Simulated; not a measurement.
Results at the PBE0-D4/def2-TZVP geometry: size of the dipole moment (B3LYP/def2-TZVPP) 3.61 D; HOMO–LUMO gap (PBE0/def2-TZVPP) 7.26 eV; LUMO energy (ωB97M-V/def2-TZVPP) 1.03 eV.

Each molecule was computed in one conformer, which needn't be the lowest.

**Question.** Which molecule gave them?
A. `C[O][W]([NH2])(=[O])=[O]`
B. `[NH2][W]([NH2])(=[O])=[O]`
C. `[NH2][W](=[O])(=[O])[Cl]`
D. `C[O][W]([F])([F])([F])([F])[O]C`

**Answer.** A. The others give `[NH2][W]([NH2])(=[O])=[O]`: 4.39, 6.66, 1.04; `C[O][W]([F])([F])([F])([F])[O]C`: 4.35, 6.57, -0.68; `[NH2][W](=[O])(=[O])[Cl]`: 4.10, 6.95, 0.08.

B3LYP here is the variant with VWN-RPA as its local correlation; programs differ in this.

Wall-clock times of runs on species here: PBE0-D4/def2-TZVP vibrational analysis (4 runs), 55 s to 3.1 min each. They ran on 4 to 5 threads of AMD EPYC 7R13 or Intel Xeon 6975P-C, plus one NVIDIA H100 GPU for one of the runs. Shared hosts and GPUs; development build.
